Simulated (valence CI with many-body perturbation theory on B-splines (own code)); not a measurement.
The numbers below are computed, except where a source is named.
## Level structure of Mc¹⁰⁰⁺

Method: valence CI with perturbative core correlation (CI+MBPT): five valence electrons over a frozen Dirac-Fock core [Ne], radial functions for each j: 11 s, 11 p, 10 d, 8 f, 5 g, 2 h, with the one-electron correlation potential Σ1 (screened to all orders), the two-electron term Σ2, the three-electron term Σ3, Breit, model QED; selected single and double excitations, second order for the rest, scaled by the run's own slope (own B-spline code, finite nucleus).

The last digits are not significant, and no measured levels were compared; by estimate large intervals hold to a few tenths of a per cent, small ones and those within an open d or f shell to about a per cent. Among the levels kept, up to 4000 cm⁻¹ of a level comes from second order outside the variational space, and about a tenth of that is noise between levels of different J, which matters for small intervals. The start configuration was taken from a lighter ion of the sequence.

Levels 181 to 194 of 194, with energies above the lowest level, (3s^2 3p1/2^2 3p3/2) J=3/2. "Leading %" is the weight of the configuration and term that name the level; weights of strongly mixed levels are sums over their largest components and can fall short. In the jj column 3d3/2^4 stands for four electrons in 3d with j = 3/2.

```
No.  Configuration  Term    J  E (eV)  Leading %     Second component      g                         Leading jj
181        3p3 3d2   2F°  5/2  8493.9         21     13 % 3p3 3d2 4F°  0.954       3p1/2^2 3p3/2 3d3/2^2 (85 %)
182     3s2 3p 3d2   4S°  3/2  8495.4         26  12 % 3s2 3p 3d2 2P°  1.338      3s^2 3p3/2 3d3/2 3d5/2 (68 %)
183        3p3 3d2   4D°  1/2  8495.9         43     21 % 3p3 3d2 2P°  0.238       3p1/2^2 3p3/2 3d3/2^2 (90 %)
184     3s2 3p 3d2   2P°  1/2  8500.7         69  20 % 3s2 3p 3d2 4D°  0.612      3s^2 3p3/2 3d3/2 3d5/2 (94 %)
185        3p3 3d2   2G°  7/2  8501.5         27     14 % 3p3 3d2 4H°  0.997       3p1/2^2 3p3/2 3d3/2^2 (99 %)
186     3s2 3p 3d2   2F°  5/2  8503.8         66  12 % 3s2 3p 3d2 2D°  0.902      3s^2 3p3/2 3d3/2 3d5/2 (83 %)
187      3s 3p 3d3   4F°  3/2  8537.4         23   19 % 3s 3p 3d3 6G°  0.636            3s 3p1/2 3d3/2^3 (72 %)
188        3p3 3d2   2P°  3/2  8549.1         19      7 % 3p3 3d2 2D°  1.171       3p1/2^2 3p3/2 3d3/2^2 (90 %)
189      3s 3p 3d3   2F°  5/2  8562.5         19   14 % 3s 3p 3d3 4F°  0.982            3s 3p1/2 3d3/2^3 (86 %)
190      3s 3p 3d3   4D°  1/2  8618.5         41   17 % 3s 3p 3d3 6F°  0.335            3s 3p1/2 3d3/2^3 (91 %)
191      3s 3p 3d3   4D°  3/2  8627.2         19   12 % 3s 3p 3d3 2P°  1.204            3s 3p1/2 3d3/2^3 (87 %)
192     3s 3p2 3d2    6G  9/2  8640.1         36   10 % 3s 3p2 3d2 4F  1.218  3s 3p1/2 3p3/2 3d3/2 3d5/2 (91 %)
193     3s 3p2 3d2    6D  7/2  8644.4         29   19 % 3s 3p2 3d2 6G  1.307  3s 3p1/2 3p3/2 3d3/2 3d5/2 (92 %)
194     3s 3p2 3d2    6D  5/2  8658.9         43   22 % 3s 3p2 3d2 6S  1.592  3s 3p1/2 3p3/2 3d3/2 3d5/2 (99 %)
```

Run time: the run behind this took 2.8 min (wall time) on one thread of Arm Neoverse V1. The host was shared with other jobs, which can slow a run.
